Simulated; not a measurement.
CH5GeNO2, SMILES `[NH2][Ge]1([OH])[CH2][O]1`. Total charge 0; spin multiplicity 1.

Z-matrix (Å, degrees):
```
Ge
O 1 1.762
C 1 1.882 2 125.2
N 1 1.800 2 105.3 3 175.9
O 1 1.808 2 112.9 3 -52.3
H 2 0.961 1 111.1 3 33.7
H 3 1.090 1 121.0 2 14.7
H 3 1.090 1 121.2 2 167.0
H 4 1.008 1 116.7 2 -142.0
H 4 1.010 1 113.6 2 -10.9
```

Task: List the harmonic frequencies (cm⁻¹, unscaled) at PBE0-D4/def2-TZVP. (An estimate is asked.)

Result: The calculation gave: 130, 183, 197, 215, 235, 286, 458, 571, 637, 730, 746, 761, 897, 945, 984, 1107, 1142, 1470, 1569, 3070, 3146, 3584, 3688, 3883.

Task: Is this a minimum?

Result: Yes, all 24 modes are real.

Task: Give the ideal-gas thermochemistry at 298.15 K and 1 bar (rigid rotor, harmonic oscillator; point group C1, symmetry number 1).

Result: Zero-point energy 183.2 kJ/mol; H(298) − E = 204.6 kJ/mol; entropy 345.6 J/(mol·K), of which translation 170.1, rotation 110.0, vibration 65.6; G(298) − E = 101.6 kJ/mol.

Wall times of runs on this molecule (10 atoms): PBE0-D4/def2-TZVP relaxation, 27 s; PBE0-D4/def2-TZVP vibrational analysis, 69 s. They ran on 4 threads of AMD EPYC 9R45. The hosts were shared with other jobs. The program was a development build.
